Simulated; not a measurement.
The hassium ion Hs4+, configuration [Rn] 5f14 6d4 (the NIST ground configuration). Method: non-relativistic Kohn-Sham, LDA (Slater exchange, Perdew-Wang correlation), spin-unpolarised, spherical densities, point nucleus; relativity is left out, which matters for an element this heavy; computed with a radial shooting solver on a logarithmic mesh with Libxc functionals.

Normalised radial functions P(r) = r R(r), r in bohr:

r	5d	5f	6p
0.0007463	0.0000	0.0000	0.0008
0.001197	0.0000	0.0000	0.0019
0.001918	0.0002	0.0000	0.0048
0.003075	0.0006	0.0000	0.0115
0.00493	0.0024	0.0000	0.0267
0.007904	0.0091	0.0001	0.0581
0.01267	0.0315	0.0009	0.1133
0.02032	0.0987	0.0047	0.1823
0.03257	0.2616	0.0228	0.1969
0.05222	0.5215	0.0933	0.0318
0.08372	0.5913	0.2950	-0.2507
0.1342	-0.0700	0.6248	-0.1199
0.2152	-0.8642	0.6462	0.3764
0.345	0.0852	-0.2184	-0.0917
0.553	1.4516	-1.1992	-0.5018
0.8866	0.8977	-1.0380	0.6060
1.421	0.1461	-0.3709	0.9742
2.279	0.0049	-0.0521	0.3378
3.653	0.0000	-0.0019	0.0274
5.857	0.0000	0.0000	0.0003
9.39	0.0000	0.0000	0.0000

5d: eigenvalue -266.24 eV, 2 radial nodes at r = 0.130, 0.337 bohr, <r> = 0.642 bohr, 90 % of the charge inside 0.925 bohr. 5f: eigenvalue -101.90 eV, 1 radial node at r = 0.316 bohr, <r> = 0.761 bohr, 90 % of the charge inside 1.15 bohr. 6p: eigenvalue -81.710 eV, 4 radial nodes at r = 0.0551, 0.149, 0.329, 0.708 bohr, <r> = 1.37 bohr, 90 % of the charge inside 1.94 bohr.

Cost: the run behind this took 0.14 s of wall time on one thread (processor not recorded).
